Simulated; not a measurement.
Born–Oppenheimer molecular dynamics of C$_{2}$H$_{3}$NSi (7 atoms, charge 0, multiplicity 1). It starts at the highest image of a converged band. Of that band: Neighbouring images differ by up to 1.5 eV, so the band resolves the path poorly. A vibrational analysis at the climbing image gives one clearly imaginary mode, 459i cm⁻¹: a first-order saddle point.

Theory: UKS revPBE-D4/def2-SVP.

```yaml
ensemble: NVE (velocity Verlet)
time_step: 0.5 fs
steps_asked: 200
starting_velocities_drawn_for: 100 K
seed: 3751
```

First frame:

```xyz
7
Properties=species:S:1:pos:R:3
Si -0.435 1.165 -0.526
C 0.062 -0.486 -0.149
C 1.113 -1.545 0.640
N 0.461 -1.744 -0.491
H -1.637 1.175 -1.427
H -0.588 1.998 0.713
H 1.023 -0.563 1.239
```

**Question.** How far do the bonds stretch over the last three quarters of this one trajectory? (Pairs bonded in most of those frames.)

**Answer.** 
```json
{"bond": "Si1–C2", "mean (Å)": "1.787", "spread (Å)": "0.071", "shortest": "1.66", "longest": "1.90"}
{"bond": "Si1–H5", "mean (Å)": "1.504", "spread (Å)": "0.006", "shortest": "1.49", "longest": "1.52"}
{"bond": "Si1–H6", "mean (Å)": "1.504", "spread (Å)": "0.016", "shortest": "1.48", "longest": "1.53"}
{"bond": "C2–C3", "mean (Å)": "1.442", "spread (Å)": "0.066", "shortest": "1.31", "longest": "1.59"}
{"bond": "C2–N4", "mean (Å)": "1.472", "spread (Å)": "0.090", "shortest": "1.32", "longest": "1.63"}
{"bond": "C3–N4", "mean (Å)": "1.321", "spread (Å)": "0.046", "shortest": "1.24", "longest": "1.42"}
{"bond": "C3–H7", "mean (Å)": "1.137", "spread (Å)": "0.051", "shortest": "1.02", "longest": "1.24"}
```

Mean temperature of the second half: 1167 K. The conserved energy stayed within 0.47 meV per atom of its start (net change 0.097 meV per atom), so the integration is sound. The system heated up, since it started high on the potential surface and ran downhill. A run of 0.1 ps of so small a system gives no equilibrium averages. The orbitals stay closed-shell, which can raise the energy where a bond breaks towards radicals; this wasn't checked here.

The run took 5.4 min on 2 threads of Intel(R) Xeon(R) Platinum 8259CL CPU @ 2.50GHz (Skylake/Cascade Lake), with other jobs on the host, peak memory 0.2 GiB.
